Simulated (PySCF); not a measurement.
## Do core-level shifts follow atomic charges?

Cu(NH3)Ph, C6H8CuN (singlet state).
Bonds: Cu1–N2, Cu1–C6, C6–C7, C6–C11, C7–C8, C8–C9, C9–C10, C10–C11. Hydrogens: H3, H4, H5 on N2; H12 on C7; H13 on C8; H14 on C9; H15 on C10; H16 on C11.

Binding energies: PySCF 2.14.0, delta-SCF UKS SCAN, pcX-2 on the ionised atom (unc-x2c-TZVPall on a metal), pcseg-1 elsewhere, spin-free X2C. Charges: PBE0/pcSseg-1 (pcSseg-2 on Cu) ground-state density, for the ionised atom.

```csv
atom,environment,C 1s (eV),Mulliken (e),IAO (e),Hirshfeld (e),ESP (e)
C6,carbon bonded to 2 C and Cu,288.23,-0.297,-0.401,-0.185,-0.604
C7,carbon bonded to 2 C and H,288.82,-0.086,-0.159,-0.083,+0.095
C9,carbon bonded to 2 C and H,289.02,-0.103,-0.168,-0.068,-0.024
C8,carbon bonded to 2 C and H,289.06,-0.090,-0.164,-0.066,-0.261
```

Give the correlation coefficient and slope of binding energy on charge for each scheme.

Hirshfeld: r = 0.99, slope 6.7 eV per e; IAO: r = 0.96, slope 3.1 eV per e; Mulliken: r = 0.95, slope 3.6 eV per e; ESP: r = 0.74, slope 0.9 eV per e. Hirshfeld charges have the highest r, on only 4 points.

The point-charge model writes a binding energy as kq + V + constant, with V the potential of the other atoms' charges at the site. What does it give with the Mulliken charges?

V = Σ 14.40 eV Å × q/r over all other atoms: +0.51 eV at C6, -1.92 eV at C7, -0.84 eV at C9, -1.11 eV at C8. Fitting binding energy − V to q gives k = 12.6 eV per e and leaves an rms residual of 0.25 eV, against 0.10 eV for the fit on q alone. The model has no term for differences in relaxation between sites.

The unrestricted hole states depart most from a pure doublet (⟨S²⟩ = 0.75; over 0.85 named) for C 1s of C6 (0.88), which makes this value less certain. Geometry: PBE0-D3(BJ)/def2-SVP; no solvent, vibrations or thermal averaging. Metal 2p energies of this one-determinant scheme are less reliable than its 1s energies.

Timing: of two timed runs behind this (inputs of 16 atoms), the shorter took 41 s of wall time and the longer 68 s, on one thread of Intel Xeon 6975P-C. For example: PBE0/pcSseg-1 Cu:pcSseg-2 NMR shielding, 41 s. The hosts were shared, so the times are rough.
